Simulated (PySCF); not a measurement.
# Identify the compound

The spectra below were simulated for a compound C6H5FO.

$^{1}$H NMR (600 MHz, computed): δ 7.39 (m, 1H), 7.36 (m, 1H), 7.33 (m, 1H), 7.06 (m, 1H), 5.11 (br s, 1H).

$^{13}$C{$^{1}$H} NMR (computed): δ 160.0, 152.1, 130.5, 124.5, 122.3, 121.3.

Theoretical values (PySCF 2.14.0 with density-fitted response routines): NMR shieldings at PBE0/pcSseg-1/GIAO, GFN2-xTB geometry. Non-relativistic, a single conformation, no solvent model.

Scale: $^{1}$H, $^{13}$C against TMS (reference shieldings calculated alike).

Problem. Choose the structure that fits.
A. Oc1ccccc1F
B. Oc1cccc(F)c1
C. C#C/C=C(/F)OC=C

Solution. A. 

- The formula gives 4 degrees of unsaturation (1 ring in the answer).
- 6 carbon signals for 6 carbons: no two carbons are equivalent.
- Carbon types of the structure: 2 × C, 4 × CH, leaving 1 H on heteroatoms.
- δC 160.0: aromatic carbon bearing fluorine; the electronegative substituent deshields the carbon that carries it.
- δC 152.1: aromatic carbon bearing oxygen; an ipso carbon deshielded by its heteroatom.
- δC 130.5, 124.5, 122.3, 121.3: aromatic CH.
- δH 7.39, 7.36, 7.33, 7.06: hydrogen on an aromatic CH; aromatic region.
- δH 5.11: hydrogen on a phenol-type oxygen; exchangeable; this is the value without hydrogen bonding to other molecules.

The others: C#C/C=C(/F)OC=C would give 5 signals for carbon-bound and other non-exchanging H, not 4; Oc1cccc(F)c1 has carbons computed at 173.6, 164.9, 136.7, 115.3, 112.1, 105.8.

Exchangeable OH/NH protons stand at their gas-phase positions; hydrogen bonding in a real sample shifts them, mostly to higher δ. Splittings by $^{19}$F in the carbon and heteronuclear signals aren't shown, as no couplings were computed. Shifts are as computed. Against solution values, carbons near 30 ppm lie about +3 ppm off and those near 130 ppm about +5 ppm. Of 1211 compounds with measured shifts, 218 miss one by over three times the rms of a fit or turn the order of signals round; such compounds aren't used in these exercises. Multiplicities follow the n + 1 count of equivalent neighbours, as no J values were calculated; m marks all less simple cases, F and P coupling included.

Cost: of two timed runs behind this (PBE0/pcSseg-1 NMR shielding; inputs of 13 atoms), the shorter took 17 s of wall time and the longer 23 s, on one thread of Arm Neoverse V1 (where recorded). Some hosts were shared, so the times are rough.
